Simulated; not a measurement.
Md3+, configuration [Rn] 5f12. Method: Dirac Kohn-Sham, exchange-only LDA, spin-unpolarised, spherical densities, finite nucleus; open shells fill j = l - 1/2 first; Fermi nuclear charge, rms radius 5.89 fm (estimated from 0.836 A^(1/3) + 0.57 fm); computed with a radial shooting solver on a logarithmic mesh with Libxc functionals.

Spin-orbit splittings of the eigenvalues, e(l+1/2) - e(l-1/2), with zeta = 2 splitting/(2l+1) and mean radii in bohr:

\begin{tabular}{lrrrrr}
shell & occ. & splitting (eV) & zeta (eV) & <r> j=l-1/2 & <r> j=l+1/2 \\ \hline
2p & 6 & 6152 & 4101 & 0.03878 & 0.05032 \\
3p & 6 & 1451 & 967.6 & 0.1189 & 0.1395 \\
3d & 10 & 276.9 & 110.8 & 0.1196 & 0.1255 \\
4p & 6 & 396.0 & 264.0 & 0.2713 & 0.3106 \\
4d & 10 & 69.91 & 27.96 & 0.3039 & 0.3150 \\
4f & 14 & 19.54 & 5.583 & 0.2971 & 0.3025 \\
5p & 6 & 104.2 & 69.45 & 0.5719 & 0.6542 \\
5d & 10 & 15.37 & 6.148 & 0.7130 & 0.7410 \\
5f & 12 & 2.265 & 0.6473 & 1.024 & 1.057 \\
6p & 6 & 16.64 & 11.09 & 1.348 & 1.605 \\
\end{tabular}

Time and hardware: the calculation behind this needed 0.21 s of wall time on one thread (processor not recorded).
